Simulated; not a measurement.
All-electron atom: the astatine ion At14+ in [Xe] 4f14 5d3. Calculated with a radial shooting solver on a logarithmic mesh with Libxc functionals: scalar-relativistic Kohn-Sham, LB94 model potential, spin-polarised, spherical densities, finite nucleus; open shells are filled with parallel spins first (spin-orbit coupling, left out, can overturn this in heavy ions); Fermi nuclear charge, rms radius 5.5391 fm.

X-ray form factor f0, the Fourier transform of the density (f0(0) = 71):

sin(theta)/lambda (1/angstrom)  f0 (electrons)
0.05                                    70.711
0.1                                     69.860
0.15                                    68.492
0.2                                     66.677
0.25                                    64.500
0.3                                     62.058
0.4                                     56.750
0.5                                     51.401
0.6                                     46.427
0.8                                     38.142
1                                       31.787
1.25                                    25.685
1.5                                     21.175
2                                       15.884

The calculation behind this took 0.27 s (wall time) on one thread (processor not recorded).
